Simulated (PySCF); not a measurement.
Numbering as in the mapped SMILES `[CH3:1][S:2][Si@@H:3]([SiH3:4])[SiH2:5][SiH3:6]`; H(Xn) means a hydrogen on atom n. Ha(Si5) is pro-R; Hb(Si5) is pro-S.

Geometry: GFN2-xTB; GIAO shifts from PySCF 2.14, gas phase, non-relativistic, averaged over equivalent atoms.

At PBE0/MINI (62 basis functions, 6.8 s wall time on 1 thread of an Arm Neoverse V1, shared host):
```
  atoms  δ (ppm)
     C1     24.6
    Si3   -107.9
    Si4   -152.5
    Si6   -156.2
    Si5   -181.5
 H(Si3)     3.20
Hb(Si5)     1.92
Ha(Si5)     1.91
 H(Si4)     1.87
 H(Si6)     1.83
  H(C1)     0.89
```

Referencing at the same level of theory: 13C (226.73 ppm) and 29Si (615.76 ppm) and 1H (30.72 ppm) against TMS.

Question: Estimate the result of repeating the calculation with PBE0/pcSseg-1.

Answer: 
| atoms | δ at PBE0/pcSseg-1 | change |
| --- | --- | --- |
| C1 | 15.3 | -9.3 |
| Si3 | -48.1 | +59.8 |
| Si4 | -109.9 | +42.6 |
| Si6 | -113.8 | +42.4 |
| Si5 | -132.0 | +49.5 |
| H(Si3) | 4.80 | +1.60 |
| Hb(Si5) | 3.50 | +1.58 |
| Ha(Si5) | 3.34 | +1.43 |
| H(Si4) | 3.67 | +1.80 |
| H(Si6) | 3.62 | +1.79 |
| H(C1) | 1.99 | +1.10 |

References, each an isolated molecule treated in the same way: TMS for 13C (σ = 186.93 ppm) and 29Si (σ = 349.16 ppm) and 1H (σ = 31.72 ppm).

The largest change is at Si3 (silicon bonded to S, 2 Si, H). Cost: 197 basis functions, 31 s wall time on 1 thread of an Arm Neoverse V1, shared host.
